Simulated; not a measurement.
All-electron atom: Al+ in [Ne] 3s2 (the NIST ground configuration).

Method: scalar-relativistic Kohn-Sham, PBE, spin-unpolarised, spherical densities, point nucleus; computed with a radial shooting solver on a logarithmic mesh with Libxc functionals.

Energy parts (hartree):
total: -242.47297
kinetic: 242.93135
electron-nucleus: -576.38361
Hartree: 109.22433
exchange-correlation: -18.24504

Orbitals (lengths in bohr, moments of r in powers of bohr; <r^-3> diverges for s and p1/2):
| orbital | occ. | eigenvalue (hartree) | <r> | <r^-3> | <1/r> | <r^2> |
|---|---|---|---|---|---|---|
| 1s | 2 | -55.84550 | 0.1202 | - | 12.63 | 0.01946 |
| 2s | 2 | -4.28139 | 0.6258 | - | 2.340 | 0.4697 |
| 2p | 6 | -2.86615 | 0.6029 | 35.80 | 2.210 | 0.4623 |
| 3s | 2 | -0.54428 | 2.377 | - | 0.5654 | 6.517 |

The highest occupied level is 3s at -14.811 eV. Summed over all electrons, <r^2> = 16.79 bohr^2, which gives a Langevin (diamagnetic) susceptibility term of -13.3 x 10^-6 cm^3/mol. The density falls to 0.001 e/bohr^3 at r = 3.89 bohr. For comparison, the ionisation energy in NIST's Atomic Spectra Database is 18.829 eV (measured). In exact Kohn-Sham theory the highest level is minus the ionisation energy, but local and semilocal functionals leave it too shallow, through self-interaction and a potential that decays too fast; potentials with the right tail come closer.

Time and hardware: the calculation behind this took 0.05 s on one thread (processor not recorded).
